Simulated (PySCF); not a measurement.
Spinor energies of Pu(77+) (plutonium, charge +77)

Start: [Ne] 3s2 3p5; 3p1/2 filled at m_j = -1/2, +1/2; 3p3/2 filled at m_j = -1/2, +1/2, +3/2. Calculated with PySCF 2.14 in an even-tempered Gaussian basis (17 s from 31 bohr⁻², ratio 2.4; 15 p from 40 bohr⁻², ratio 2.4; 4 d from 140 bohr⁻², ratio 2.6; 4 f from 210 bohr⁻², ratio 2.6): generalised Hartree-Fock with the X2C-1e Hamiltonian and a Gaussian nucleus; one run each with spin-orbit coupling (SO) switched off, then screened by Boettger's factors.

```tsv
spinor shell	electrons	ε, spin-free (eV)	ε, screened SO (eV)	weight of nominal j (screened SO)	rms radius, screened SO (bohr)
1s1/2	2	-129569.3	-129475.7	1.000	0.0148
2s1/2	2	-30034.1	-30003.2	1.000	0.0593
2p1/2	2	-26022.4	-29233.4	1.000	0.0495
2p3/2	4	-26022.4	-24892.6	1.000	0.0590
3s1/2	2	-11870.5	-11860.5	1.000	0.144
3p1/2	2	-10712.1	-11559.1	1.000	0.136
3p3/2	3	-10712.1	-10403.2	1.000	0.152
```

```json
{"quantity": "E (hartree)", "spin-free": "-21990.07573", "screened SO": "-22095.22290"}
{"quantity": "M_J", "spin-free": "3/2", "screened SO": "3/2"}
{"quantity": "⟨J²⟩", "spin-free": "3.750", "screened SO": "3.750"}
{"quantity": "⟨L²⟩", "spin-free": "2.000", "screened SO": "2.142"}
{"quantity": "⟨S²⟩", "spin-free": "0.750", "screened SO": "0.892"}
```

Each row is a mean over spinors that exchange with the open shell spreads.

Breit and QED terms are absent; they matter most for the inner s and p1/2 levels.

Densities and radii are taken from the X2C orbitals without a picture-change correction, which distorts them close to the nucleus.

Without spin-orbit coupling the j labels of p, d and f shells carry no meaning; the spin-free column gives the mean over the occupied spinors of each nl shell.

Run times: of two timed runs behind this, the shorter took 4.1 s of wall time and the longer 4.2 s, on one thread of AMD EPYC 7R43. The hosts were shared with other jobs, which can slow a run. Work shared with other runs, such as the integrals, isn't counted.
